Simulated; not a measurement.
Reaction (ligand exchange at a Zn–C bond): `[F][Zn][CH2]Cl` + HCl → `[F][Zn][Cl]` + `CCl`

Calculated with an electronic-structure code (gas phase, PBE0-D4/def2-TZVP geometries, no zero-point term in ΔE). CBS: MP2 limit from def2 TZ/QZ plus the TZ coupled-cluster correction, frozen cores. This one scheme is used for every species. DFT in def2-TZVPP. HSE06 is defined as in plane-wave codes. Scalar relativity is left out up to krypton. Each species was taken in one conformer, which may not be the lowest.

`[F][Zn][CH2]Cl`:

```xyz
6

F     0.514   -0.677   -2.853
Zn    0.266   -0.215   -1.185
C    -0.025    0.272    0.655
Cl   -1.201   -0.869    1.378
H    -0.441    1.274    0.757
H     0.887    0.215    1.248
```

HCl:

```xyz
2

Cl    0.596   -0.191   -0.130
H    -0.596    0.191    0.130
```

`[F][Zn][Cl]`:

Cartesian coordinates in Å:
```
F -1.548 0.173 -0.999
Zn -0.093 0.010 -0.060
Cl 1.641 -0.184 1.059
```

`CCl`:

Cartesian coordinates in Å:
```
C 0.056 0.089 0.101
Cl -0.620 -0.992 -1.131
H -0.090 1.117 -0.221
H 1.116 -0.126 0.209
H -0.462 -0.088 1.041
```

```
         species  HSE06-D4 energy (Eh)
`[F][Zn][CH2]Cl`           -2378.29385
             HCl            -460.65768
   `[F][Zn][Cl]`           -2339.07622
           `CCl`            -499.92709
```

**Question.** Work out ΔE.

**Answer.** ΔE = (-2339.07622) + (-499.92709) − (-2378.29385) − (-460.65768) = -0.05178 Eh = -135.9 kJ/mol. CCSD(T)/CBS gives -142.2 kJ/mol.

Largest T1 diagnostic among the species: 0.016.

In def2-TZVPP, CCSD(T) changes the Hartree–Fock value by +41.8 kJ/mol (the triples alone add +5.0 kJ/mol) and MP2 by +43.4 kJ/mol. From r2SCAN to r2SCAN0 (25 % exact exchange), in def2-TZVPP and without D4, ΔE moves by −8.2 kJ/mol. At CCSD(T), def2-SVP lies +4.4 kJ/mol from the extrapolated value and def2-TZVPP +7.4 kJ/mol.

Wall-clock times of runs on species here (2 to 6 atoms): CCSD(T)/def2-SVP single point (2 runs), 0.1 to 0.45 s each on 2 threads; HSE06-D4/def2-TZVPP single point, 1.6 s on 2 threads; CCSD(T)/def2-TZVPP single point (2 runs), 0.25 to 3 s each on 2 threads; PBE0-D4/def2-TZVP vibrational analysis (4 runs), 1.5 to 62 s each on 2 to 4 threads. The processor was Arm Neoverse V1 (where recorded). Some hosts were shared with other jobs. The program was a development build.
